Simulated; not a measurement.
Isolated molecules relaxed with PBE0-D4/def2-TZVP; ΔE leaves out vibrations. CCSD(T)/CBS adds triple-zeta CCSD(T) − MP2 to the extrapolated MP2 energy (def2 sets, frozen cores). DFT in def2-TZVPP. One conformer a species, not always the lowest.

Consider the redistribution: `BB(C)[SiH2]F` + `C[SiH2]F` → `B[SiH2]C` + `CB(F)[SiH2]F`.

| species | ωB97M-V energy (Eh) |
| --- | --- |
| `BB(C)[SiH2]F` | -481.33951 |
| `C[SiH2]F` | -430.51204 |
| `B[SiH2]C` | -356.57336 |
| `CB(F)[SiH2]F` | -555.26800 |

Problem. Work out ΔE.

Solution. ΔE = (-356.57336) + (-555.26800) − (-481.33951) − (-430.51204) = 0.01019 Eh = +6.4 kcal/mol. CCSD(T)/CBS gives +6.3 kcal/mol.

Largest T1 diagnostic among the species: 0.013.

Wall-clock times of runs on species here: PBE0-D4/def2-TZVP vibrational analysis (2 runs), 59 to 82 s each. They ran on 2 threads of AMD EPYC 7R13 or Arm Neoverse V2. Shared hosts; development build.
